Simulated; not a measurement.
The numbers below are computed, except where a source is named.
All-electron atom: N I in [He] 2s2 2p2 3s1 (not the ground configuration). Code: a radial shooting solver on a logarithmic mesh with Libxc functionals. Model: non-relativistic Kohn-Sham, SOGGA, spin-polarised, spherical densities, point nucleus; open shells are filled with parallel spins first.

Local quantities along the radius. ELF = 1/(1 + alpha^2) is the electron localisation function; alpha = (tau - tau_W)/tau_unif compares the Pauli kinetic energy density with that of the uniform gas (summed over spins).

```
   r/bohr * ELF (the largest magnitude, 1, reaches the edge; | marks zero)
  0.01052 |                                                      *
  0.01359 |                                                      *
  0.01755 |                                                      *
  0.02249 |                                                      *
  0.02905 |                                                      *
  0.03753 |                                                      *
  0.04848 |                                                      *
  0.06262 |                                                      *
  0.08089 |                                                      *
   0.1045 |                                                      *
    0.135 |                                                      *
    0.173 |                                                      *
   0.2234 |                                                     *
   0.2886 |                                           *
   0.3728 |            *
   0.4816 |    *
   0.6221 |              *
   0.8036 |                                        *
    1.038 |                                                *
     1.33 |                                               *
    1.718 |                                        *
     2.22 |             *
    2.867 |  *
    3.704 |                      *
    4.784 |                                                     *
     6.18 |                                                      *
    7.983 |                                                      *
    10.23 |                                                      *
    13.21 |                                                      *
```

On this mesh the ELF has minima near r = 0.48, 2.9 bohr, which separate the shells, and maxima near 1.2 (0.89).

The run behind this took 0.12 s (wall time) on one thread (processor not recorded).
